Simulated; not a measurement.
Polarisabilities and homonuclear dispersion coefficients (atomic units). All-electron calculation, scalar-relativistic Kohn-Sham, LDA (Slater exchange, Perdew-Wang correlation), spin-polarised, spherical densities, finite nucleus; open shells are filled with parallel spins first (spin-orbit coupling, left out, can overturn this in heavy ions); Fermi nuclear charge, rms radius of each element as measured or else 0.836 A^(1/3) + 0.57 fm. Program: a radial shooting solver on a logarithmic mesh with Libxc functionals. Response by self-consistent Sternheimer equations with the Hartree and adiabatic LDA kernel, the relativistic mass of each level held fixed and spin-orbit coupling left out. For heavy and open-shell atoms this level of theory can miss by tens of per cent. "Uncoupled" leaves out the induced potential. Quadrupole and octupole values are given only where no p, d or f shell is open.

Lu: configuration [Xe] 4f14 5d1 6s2; alpha1 (bohr^3) 133.9; alpha1, uncoupled 280.1; C6 1553; recommended alpha1 137 +/- 7
Te+: configuration [Kr] 4d10 5s2 5p3; alpha1 (bohr^3) 22.23; alpha1, uncoupled 36.08; C6 188.3
O: configuration [He] 2s2 2p4; alpha1 (bohr^3) 5.999; alpha1, uncoupled 7.157; C6 18.14; recommended alpha1 5.3 +/- 0.2
Ga: configuration [Ar] 3d10 4s2 4p1; alpha1 (bohr^3) 59.53; alpha1, uncoupled 79.67; C6 486.3; recommended alpha1 50 +/- 3
Mn: configuration [Ar] 3d5 4s2; alpha1 (bohr^3) 65.72; alpha1, uncoupled 119.0; C6 606.4; recommended alpha1 68 +/- 9
Bh2+: configuration [Rn] 5f14 6d4 7s1; alpha1 (bohr^3) 19.41; alpha1, uncoupled 32.71; C6 167.8
Yb+: configuration [Xe] 4f14 6s1; alpha1 (bohr^3) 54.05; alpha1, uncoupled 84.25; alpha2 (bohr^5) 752.4; alpha3 (bohr^7) 7772; C6 408.4; C8 25100

Recommended values: Schwerdtfeger and Nagle, table of static dipole polarisabilities (2023 update), measured or computed.

Time and hardware: 7 timed runs behind this took 0.5 to 7.8 s of wall time each (median 2.2 s), on one thread (processor not recorded).
